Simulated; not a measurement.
Ru(C5H4Me)(CO)2(COMe) (C₁₀H₁₀O₃Ru). Charge 0, multiplicity 1. Geometry PBE-D4/def2-SVP, basis def2-TZVP.

```xyz
24

Ru    0.279   -0.242   -0.355
C    -1.959    0.307    0.056
C    -2.738    1.398   -0.615
C    -1.882   -1.063   -0.337
C    -1.091   -1.786    0.637
C    -0.694   -0.858    1.647
C    -1.183    0.435    1.278
H    -2.228    2.377   -0.526
H    -3.741    1.501   -0.148
H    -2.887    1.185   -1.691
H    -2.359   -1.497   -1.224
H    -0.860   -2.857    0.621
H    -0.065   -1.090    2.514
H    -1.055    1.360    1.853
C     0.809    1.413   -0.996
O     1.047    2.481   -1.405
C     0.970   -1.103   -1.855
O     1.373   -1.638   -2.810
C     2.123   -0.673    0.538
C     3.266    0.324    0.444
O     2.250   -1.722    1.139
H     4.166   -0.072    0.957
H     3.494    0.532   -0.621
H     2.963    1.288    0.899
```

```
run  HOMO (eV)  LUMO (eV)
  A      -8.38       2.38
  B      -4.97      -1.98
  C      -5.14      -1.83
  D      -6.03      -1.02
  E      -5.85      -1.27
```

In the def2 sets Ru takes a core potential; there is no spin–orbit coupling. B3LYP takes the VWN-RPA correlation. Single mean-field runs in def2-TZVP are fitted with def2-universal-jkfit.

Problem. The runs used B3LYP, HF, PBE, PBE0, r2SCAN. Estimate which is which.

Solution. A HF (100 % exact exchange); B PBE (0 % exact exchange); C r2SCAN (0 % exact exchange); D PBE0 (25 % exact exchange); E B3LYP (20 % exact exchange). Exact exchange lowers occupied and raises empty levels; among semilocal functionals meta-GGAs tend to open the gap a little, and such runs are hard to tell apart. The gap grows from 2.98 eV (PBE) to 10.76 eV (HF).

Run times: 5 timed runs behind this (inputs of 24 atoms) needed 2.8 to 4.5 s of wall time each (median 4.3 s), on one NVIDIA H100 GPU, with 2 threads of AMD EPYC 7R13. Of these: PBE-D4/def2-TZVP single point, 4.5 s. Launch command: `dft run in.yaml --threads 2 --pin off --events-out ev --progress --plain --max-ram 22528MiB --backend cuda --devices 0, --max-vram 18GiB`. The hosts and some GPUs were shared, and the program was a development build.
